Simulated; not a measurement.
Consider the redistribution: `[CH3][Al]([SiH3])[Br]` + `CBC(Cl)Br` → `[CH3][Al]([Br])[Br]` + `CBC([SiH3])Cl`.

Isolated molecules relaxed with PBE0-D4/def2-TZVP; ΔE leaves out vibrations. CBS: MP2 limit from def2 TZ/QZ plus the TZ coupled-cluster correction, frozen cores. For Br outer-core shells are correlated without core-valence functions, which leaves a few kJ/mol of doubt a bond. Scalar relativity is left out up to krypton. Each species was taken in one conformer, which may not be the lowest. Close contacts that the SMILES don't draw, and that count in the energies: Br···B 2.46 Å in `CBC(Cl)Br`.

| species | CCSD(T)/def2-TZVPP energy (Eh) |
| --- | --- |
| `[CH3][Al]([SiH3])[Br]` | -3145.46985 |
| `CBC(Cl)Br` | -3136.29270 |
| `[CH3][Al]([Br])[Br]` | -5427.40302 |
| `CBC([SiH3])Cl` | -854.43815 |

(1) Work out ΔE.

Largest T1 diagnostic among the species: 0.011.

Answers

(1) ΔE = (-5427.40302) + (-854.43815) − (-3145.46985) − (-3136.29270) = -0.07862 Eh = -2.14 eV. CCSD(T)/CBS gives -2.20 eV.

From PBE to PBE0 (25 % exact exchange), in def2-TZVPP and without D4, ΔE moves by −0.16 eV. In def2-TZVPP, CCSD(T) changes the Hartree–Fock value by +0.35 eV (the triples alone add +0.06 eV) and MP2 changes it by +0.25 eV.

Wall-clock times of runs on species here (7 to 13 atoms): PBE0-D4/def2-TZVPP single point (4 runs), 2.8 to 4.3 s each; CCSD(T)/def2-TZVPP single point (4 runs), 79 s to 4.5 min each. They ran on 4 threads of Arm Neoverse V1 or Arm Neoverse V2 (where recorded). Some hosts were shared, so the times are rough. The program was a development build.
